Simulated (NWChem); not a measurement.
```
                      SMILES   formula  geometry optimised at
-  -------------------------  --------  ---------------------
A   [NH]=[W](=[NH])([OH])[F]   WN2H3OF          PBE0/def2-SVP
B  [NH]=[W](=[NH])([OH])[Cl]  WN2H3OCl          PBE0/def2-SVP
C   [O]=[Ta]([OH])([OH])[OH]    TaH3O4          PBE0/def2-SVP
D                 F[SiH](F)F     SiHF3          PBE0/def2-SVP
```

### Question
Rank by dipole moment, lowest first, as NWChem gives it at r2SCAN/def2-SVP; def2 core potentials past Kr. Flexible species stand in one conformer each, which need not be the lowest.

### Answer
C (0.12 D), D (1.40 D), A (3.28 D), B (3.60 D)
